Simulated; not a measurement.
Reactions of `[OH][Hf]([F])([F])[F]`.

Calculated with an electronic-structure code (gas phase, PBE0-D4/def2-TZVP geometries, no zero-point term in ΔE). CCSD(T)/CBS adds triple-zeta CCSD(T) − MP2 to the extrapolated MP2 energy (def2 sets, frozen cores). This one scheme is used for every species. DFT in def2-TZVPP. Elements past krypton have def2 core potentials. For Ge, Hf outer-core shells are correlated without core-valence functions, which leaves a few kJ/mol of doubt a bond. Scalar relativity is left out up to krypton. One conformer a species, not always the lowest.

| reaction | PBE-D4 (kJ/mol) | B2PLYP (kJ/mol) |
| --- | --- | --- |
| `[OH][Hf]([F])([F])[F]` + `[OH][Ge][SH]` → `[OH][Hf]([F])([F])[SH]` + `[OH][Ge][F]` | 61 | 56 |
| `[OH][Hf]([F])([F])[F]` + `C=C[Si](O)(Cl)O[SiH3]` → `[F][Hf]([F])([F])[Cl]` + `C=C[Si](O)(O)O[SiH3]` | -22 | -28 |
| `[OH][Hf]([F])([F])[F]` + `CB[SiH2]N` → `[NH2][Hf]([F])([F])[F]` + `CB[SiH2]O` | 28 | 29 |
| `[OH][Hf]([F])([F])[F]` + H₂S → `[F][Hf]([F])([F])[SH]` + H₂O | 38 | 50 |

Problem. Give the CCSD(T)/CBS values in the same order. (Estimate.)

Solution. The calculation gave: 55, -26, 29, 43 kJ/mol.

Largest T1 diagnostic: 0.016, for `[F][Hf]([F])([F])[SH]`.

Wall-clock times of runs on species here: PBE0-D4/def2-TZVP vibrational analysis (11 runs), 0.8 s to 3.1 min each. They ran on 2 to 4 threads of various Arm Neoverse and Intel Xeon processors (where recorded). Some shared hosts; development build.
